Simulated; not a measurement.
Task: The mean radii <r> (bohr) of the occupied orbitals of an atom or ion are listed with their occupations. All-electron calculation, scalar-relativistic Kohn-Sham, r2SCAN, spin-polarised, spherical densities, finite nucleus; meta-GGA in the generalised Kohn-Sham scheme; Fermi nuclear charge, rms radius of each element as measured or else 0.836 A^(1/3) + 0.57 fm. Program: a radial shooting solver on a logarithmic mesh with Libxc functionals.

orbital  occ.       <r>
1s up       1  0.009467
1s down     1  0.009467
2s up       1   0.03978
2s down     1   0.03978
2p up       3   0.04059
2p down     3   0.04059
3s up       1    0.1041
3s down     1    0.1041
3p up       3    0.1145
3p down     3    0.1145
3d up       5    0.1060
3d down     5    0.1060
4s up       1    0.2221
4s down     1    0.2221
4p up       3    0.2507
4p down     3    0.2507
4d up       5    0.2593
4d down     5    0.2593
4f up       7    0.2458
4f down     7    0.2458
5s up       1    0.4384
5s down     1    0.4385
5p up       3    0.5087
5p down     3    0.5088
5d up       5    0.5719
5d down     5    0.5719
6s up       1    0.8851
6s down     1    0.8827
5f up       7    0.6720
5f down     7    0.6708
6p up       3     1.101
6p down     3     1.097
6d up       5     1.484
6d down     3     1.479
7s up       1     2.072
7s down     1     2.066
7p up       3     3.062
7p down     1     3.222

Name the element and its charge. Open shells, if any, are filled with parallel spins first.

Result: Z = 114, flerovium, charge 0: Fl in [Rn] 5f14 6d8 7s2 7p4. The 1s radius gives Z: for a bare nucleus <r> = (2 gamma + 1)/(2Z) with gamma = sqrt(1 - (Z/c)^2), 0.009254 bohr for Z = 114, and screening makes it slightly larger (0.009467 here). The occupations add up to 114, and the charge is Z minus that.

Time and hardware: the calculation behind this took 0.45 s of wall time on one thread (processor not recorded).
